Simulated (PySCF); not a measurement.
C₂H₇ClSi, singlet, at a GFN2-xTB geometry. Base run: PySCF with PBE0/6-31G, TDDFT.

PySCF was given this input:
```python
from pyscf import gto, scf, dft, tdscf

mol = gto.Mole()
mol.atom = '''
    Si   -0.20058156   -0.22171187    0.46080281
    C     1.23550031   -1.46516200    0.46262889
    C    -1.67140914   -0.90079669   -0.53117133
    Cl    0.43271820    1.49896905   -0.41447616
    H    -0.60387887    0.11185755    1.82989465
    H     0.94523631   -2.40037188    0.93127316
    H     2.09276624   -1.07764331    1.00582478
    H     1.56631398   -1.69218619   -0.54775776
    H    -2.49049841   -0.18782007   -0.56107970
    H    -2.05092057   -1.81867953   -0.09303854
    H    -1.39163332   -1.11791208   -1.55900655
'''
mol.basis = '6-31g'
mol.verbose = 3
mol.build()

mf = dft.RKS(mol)
mf.xc = 'pbe0'
mf.kernel()
td = mf.TDDFT()
td.nstates = 5
td.kernel()
td.analyze()
```

The base run was repeated with changes; each row names its change, and settings that it needs were set with it.

```tsv
change	first excitation (eV)	oscillator strength of the first	second (eV)	core-seconds (rough)	outcome
base	7.95	0.005	8.04	90	converged
nstates = 2	7.95	0.005	8.04	70	converged
conv_tol = 1e-3	7.95	0.005	8.04	50	converged
functional = b3lyp	7.82	0.005	7.92	80	converged
functional = m062x	-	-	-	-	cut at the time limit
functional = camb3lyp	8.13	0.006	8.21	100	converged
functional = lc_wpbe	8.52	0.006	8.56	200	converged
```

An iterative solver can miss low states, so a row lists the states that it found.
